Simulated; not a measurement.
Values are calculated unless marked as measured or tabulated.
Os0.5+, configuration [Xe] 4f14 5d4.5 6s2 6p1 (fractional occupations, a model configuration). Code: a radial shooting solver on a logarithmic mesh with Libxc functionals. Model: scalar-relativistic Kohn-Sham, SCAN, spin-unpolarised, spherical densities, finite nucleus; meta-GGA in the generalised Kohn-Sham scheme; Fermi nuclear charge, rms radius 5.4126 fm.

Local quantities along the radius. ELF = 1/(1 + alpha^2) is the electron localisation function; alpha = (tau - tau_W)/tau_unif compares the Pauli kinetic energy density with that of the uniform gas. tau is taken from the large components.

| r (bohr) | ELF | alpha |
|---|---|---|
| 0.001047 | 0.999 | 0.02335 |
| 0.001229 | 0.999 | 0.02426 |
| 0.00143 | 0.999 | 0.02538 |
| 0.001678 | 0.999 | 0.02690 |
| 0.001954 | 0.999 | 0.02876 |
| 0.002293 | 0.999 | 0.03128 |
| 0.002669 | 0.999 | 0.03438 |
| 0.003108 | 0.999 | 0.03842 |
| 0.003647 | 0.998 | 0.04404 |
| 0.004246 | 0.997 | 0.05124 |
| 0.004982 | 0.996 | 0.06164 |
| 0.0058 | 0.994 | 0.07552 |
| 0.006806 | 0.991 | 0.09660 |
| 0.007924 | 0.984 | 0.1263 |
| 0.009299 | 0.971 | 0.1739 |
| 0.01083 | 0.944 | 0.2446 |
| 0.0126 | 0.888 | 0.3552 |
| 0.01479 | 0.776 | 0.5376 |
| 0.01722 | 0.615 | 0.7908 |
| 0.0202 | 0.443 | 1.121 |
| 0.02352 | 0.348 | 1.370 |
| 0.0276 | 0.340 | 1.394 |
| 0.03213 | 0.418 | 1.179 |
| 0.03771 | 0.560 | 0.8865 |
| 0.0439 | 0.682 | 0.6835 |
| 0.0511 | 0.740 | 0.5928 |
| 0.05997 | 0.721 | 0.6218 |
| 0.06982 | 0.614 | 0.7929 |
| 0.08193 | 0.439 | 1.131 |
| 0.09538 | 0.346 | 1.373 |
| 0.1119 | 0.403 | 1.217 |
| 0.1303 | 0.566 | 0.8763 |
| 0.1529 | 0.701 | 0.6528 |
| 0.178 | 0.713 | 0.6351 |
| 0.2072 | 0.573 | 0.8629 |
| 0.2432 | 0.331 | 1.421 |
| 0.2831 | 0.281 | 1.600 |
| 0.3322 | 0.470 | 1.062 |
| 0.3868 | 0.666 | 0.7080 |
| 0.4539 | 0.714 | 0.6324 |
| 0.5284 | 0.643 | 0.7444 |
| 0.6201 | 0.472 | 1.057 |
| 0.7219 | 0.355 | 1.349 |
| 0.8404 | 0.372 | 1.299 |
| 0.9862 | 0.494 | 1.013 |
| 1.148 | 0.580 | 0.8504 |
| 1.347 | 0.525 | 0.9515 |
| 1.569 | 0.406 | 1.210 |
| 1.841 | 0.313 | 1.482 |
| 2.143 | 0.306 | 1.505 |
| 2.515 | 0.375 | 1.291 |
| 2.927 | 0.427 | 1.158 |
| 3.408 | 0.433 | 1.144 |
| 3.999 | 0.382 | 1.271 |
| 4.656 | 0.238 | 1.791 |
| 5.464 | 0.095 | 3.091 |
| 6.361 | 0.033 | 5.404 |
| 7.464 | 0.009 | 10.42 |
| 8.69 | 0.002 | 21.88 |
| 10.2 | 0.000 | 57.54 |

On this mesh the ELF has minima near r = 0.028, 0.095, 0.28, 0.72, 2.1 bohr, which separate the shells, and maxima near 0.051 (0.74), 0.18 (0.71), 0.45 (0.71), 1.1 (0.58), 3.4 (0.43).

Time and hardware: the run behind this took 0.14 s of wall time on one thread of AMD EPYC 7R43. The host was shared with other jobs, which can slow a run.
